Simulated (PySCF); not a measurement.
Someone meant to run PBE0/6-31G, TDA in PySCF on CH7BN2, singlet, geometry from GFN2-xTB.

The PySCF input:
```python
from pyscf import gto, scf, dft, tdscf

mol = gto.M(
    atom='''
B     0.038256    0.037038   -0.001612
C    -1.173442   -0.997508   -0.042979
H    -0.874165   -1.938836   -0.499176
H    -2.024635   -0.620160   -0.603750
H    -1.523547   -1.232125    0.960273
N    -0.077256    1.300823   -0.602840
H     0.656989    1.986443   -0.600951
H    -0.904810    1.610249   -1.077524
N     1.235690   -0.314587    0.644073
H     2.033865    0.291795    0.707070
H     1.376636   -1.201159    1.091357
''',
    basis='6-31g',
    charge=0,
    spin=0,
    verbose=4,
)

mf = dft.RKS(mol)
mf.xc = 'pbe0'
mf.kernel()
td = mf.TDA()
td.nstate = 5
td.kernel()
td.analyze()
```

Output, abridged:

```
PySCF version 2.14.0

[INPUT] verbose = 4
[INPUT] num. atoms = 11
[INPUT] num. electrons = 32
[INPUT] charge = 0
[INPUT] spin (= nelec alpha-beta = 2S) = 0
[INPUT] symmetry False subgroup None
[INPUT] Mole.unit = angstrom
[INPUT] Symbol           X                Y                Z      unit          X                Y                Z       unit  Magmom
[...]
nuclear repulsion = 116.309521315948
number of shells = 34
number of NR pGTOs = 116
number of NR cGTOs = 50
basis = 6-31g
ecp = {}

******** <class 'pyscf.dft.rks.RKS'> ********
method = RKS
initial guess = minao
damping factor = 0
level_shift factor = 0
DIIS = <class 'pyscf.scf.diis.CDIIS'>
diis_start_cycle = 1
diis_space = 8
diis_damp = 0
SCF conv_tol = 1e-09
SCF conv_tol_grad = None
SCF max_cycles = 50
direct_scf = True
direct_scf_tol = 1e-13
XC library pyscf.dft.libxc version 7.1.2
    S. Lehtola, C. Steigemann, M. J. T. Oliveira, and M. A. L. Marques,  SoftwareX 7, 1–5 (2018)
XC functionals = pbe0
    C. Adamo and V. Barone,  J. Chem. Phys. 110, 6158 (1999)
    M. Ernzerhof and G. E. Scuseria,  J. Chem. Phys. 110, 5029 (1999)
radial grids:
    Treutler-Ahlrichs [JCP 102, 346 (1995); DOI:10.1063/1.469408] (M4) radial grids

becke partition: Becke, JCP 88, 2547 (1988); DOI:10.1063/1.454033
pruning grids: <function nwchem_prune>
grids dens level: 3
symmetrized grids: False
atomic radii adjust function: <function treutler_atomic_radii_adjust>
small_rho_cutoff = 0
Set gradient conv threshold to 3.16228e-05
Initial guess from minao.
tot grids = 124624
init E= -176.783827608672
[...]
cycle= 1 E= -176.434053938912  delta_E= 0.35  |g|= 0.559  |ddm|= 2.86
[...]
cycle= 2 E= -176.420597986652  delta_E= 0.0135  |g|= 0.618  |ddm|= 0.974
[...]
cycle= 3 E= -176.509912181215  delta_E= -0.0893  |g|= 0.0381  |ddm|= 0.499
[...]
cycle= 4 E= -176.510224412835  delta_E= -0.000312  |g|= 0.0157  |ddm|= 0.0465
[...]
cycle= 5 E= -176.510286262731  delta_E= -6.18e-05  |g|= 0.00279  |ddm|= 0.014
[...]
cycle= 6 E= -176.510288406749  delta_E= -2.14e-06  |g|= 0.000362  |ddm|= 0.00304
[...]
cycle= 7 E= -176.510288442063  delta_E= -3.53e-08  |g|= 0.000127  |ddm|= 0.000498
[...]
cycle= 8 E= -176.510288445433  delta_E= -3.37e-09  |g|= 2.86e-05  |ddm|= 0.00011
[...]
cycle= 9 E= -176.510288445628  delta_E= -1.95e-10  |g|= 9.89e-07  |ddm|= 2.8e-05
[...]
Extra cycle  E= -176.510288445628  delta_E= -2.27e-13  |g|= 7.28e-07  |ddm|= 2.39e-06
converged SCF energy = -176.510288445628
<class 'pyscf.tdscf.rks.TDA'> does not have attributes  nstate

******** <class 'pyscf.tdscf.rks.TDA'> for <class 'pyscf.dft.rks.RKS'> ********
nstates = 3 singlet
deg_eia_thresh = 1.000e-03
wfnsym = None
conv_tol = 1e-05
eigh lindep = 1e-12
eigh level_shift = 0
eigh max_cycle = 100

Excitation energies (eV)
[7.41935666 8.56406548 8.68185323]

** Singlet excitation energies and oscillator strengths **
Excited State   1:      7.41936 eV    167.11 nm  f=0.0000
      16 -> 17        0.70025
Excited State   2:      8.56407 eV    144.77 nm  f=0.0086
      15 -> 17       -0.25941
      16 -> 19        0.65450
Excited State   3:      8.68185 eV    142.81 nm  f=0.0022
      16 -> 20       -0.66854
      16 -> 21        0.15514

** Transition electric dipole moments (AU) **
state          X           Y           Z        Dip. S.      Osc.
  1         0.0057     -0.0068      0.0007      0.0001      0.0000
  2        -0.0736      0.0753      0.1725      0.0408      0.0086
  3        -0.0533      0.0667     -0.0535      0.0101      0.0022

** Transition velocity dipole moments (imaginary part, AU) **
state          X           Y           Z        Dip. S.      Osc.
  1        -0.0004      0.0005      0.0018      0.0000      0.0000
  2        -0.0449      0.0474      0.1082      0.0160      0.0338
  3        -0.0084      0.0087     -0.0096      0.0002      0.0005

** Transition magnetic dipole moments (imaginary part, AU) **
state          X           Y           Z
  1        -0.3417     -0.3134      0.0007
  2        -0.1954      0.2286     -0.1803
  3         0.0935      0.1083     -0.0149
```

Task: Diagnose this run.

Result: td.nstate is no attribute, so the default of three states ran. The run ends without an error and gives excitation energies of 7.42, 8.56, 8.68 eV, where the correct input gives 7.42, 8.56, 8.68, 8.79, 9.37 eV. Mend: td.nstates.
```diff
 td = mf.TDA()
-td.nstate = 5
+td.nstates = 5
 td.kernel()
```
